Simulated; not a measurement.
Harmonic frequencies (cm⁻¹) at PBE0-D4/def2-TZVP from the program: 31, 65, 108, 117, 141, 158, 162, 239, 272, 286, 308, 315, 362, 423, 452, 548, 623, 648, 687, 779, 855, 1064, 1091, 1127, 1161, 1164, 1181, 1192, 1454, 1464, 1481, 1483, 1486, 1488, 3012, 3015, 3079, 3085, 3110, 3123, 3864, 3866.

Each molecule was computed in one conformer, which needn't be the lowest.

Q: Which molecule is it?
A. `[CH3][Mo](=[NH])(=[NH])[F]`
B. `C[O][Mo](=[O])([OH])([OH])[O]C`
C. `[NH]=[Mo](=[NH])([OH])[OH]`
D. `C[O][Mo]([OH])([F])([F])([F])[Cl]`

A: B.

Wall-clock times of runs on species here: PBE0-D4/def2-TZVP vibrational analysis (4 runs), 1.7 to 5.4 min each. They ran on 2 to 4 threads of AMD EPYC 7R13 or Arm Neoverse V1 (where recorded), plus one NVIDIA H100 GPU for 2 of the runs. Some shared hosts and GPUs; development build.
